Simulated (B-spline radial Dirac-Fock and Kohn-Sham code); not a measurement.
## Binding energies of Md⁷⁵⁺

System: Md⁷⁵⁺ in the configuration [Ar] 3d8; nuclear rms radius 5.8921 fm (A = 258).

Level of theory: multi-electron Dirac-Fock with separately optimised hole states, Breit and Lamb-shift corrections added in first order; an atomic code on a B-spline grid. Correlation and solid-state effects are left out. Energies are counted from the vacuum level.

All terms are in eV, carry their sign (relaxation lowers the binding energy) and add up to the binding energy; ⟨r⟩ is the mean radius of the orbital in the initial state.

```tsv
subshell	−ε (Koopmans)	relaxation	Gaunt	retardation	self-energy	vacuum polarisation	binding energy	⟨r⟩ (bohr)
1s	152382.7	-59.45	-735.13	70.52	-506.07	146.40	151299.0	0.012
2s	34176.1	-19.39	-95.99	7.71	-89.64	25.44	34004.2	0.048
2p1/2	33264.7	-24.67	-158.44	13.08	-13.09	4.35	33085.9	0.039
2p3/2	27050.6	-18.17	-94.66	23.59	-8.91	-0.60	26951.8	0.050
3s	12662.6	-2.97	-23.16	2.21	-22.47	6.43	12622.6	0.124
3p1/2	12266.2	-3.81	-36.62	2.78	-4.18	1.28	12225.7	0.116
3p3/2	10692.7	-2.54	-21.98	5.80	-2.94	-0.15	10670.9	0.134
3d	9958.4	-3.52	-14.15	2.12	0.37	-0.17	9943.0	0.120
```

For the deepest level, K (1s), the Breit terms make up -0.439 % of the binding energy, QED -0.238 % and orbital relaxation -0.039 %.

Spin-orbit splittings: 2p 6134.1 eV, 3p 1554.8 eV.

Going to the tabulated ground configuration of the next ion removes an electron from M4,5 (3d), computed at 9943.0 eV. NIST lists 9810 ± 100 eV as the ionisation energy of this species (theoretical), -133.02 eV from the computed value. Where a p, d or f shell is open in either ion the computed value averages over both j values and all terms, while the table refers to the lowest levels; that difference holds spin-orbit splitting (largest in heavy or highly charged ions), term energies where several electrons share open shells, and correlation, and it can reach 10 % or more.
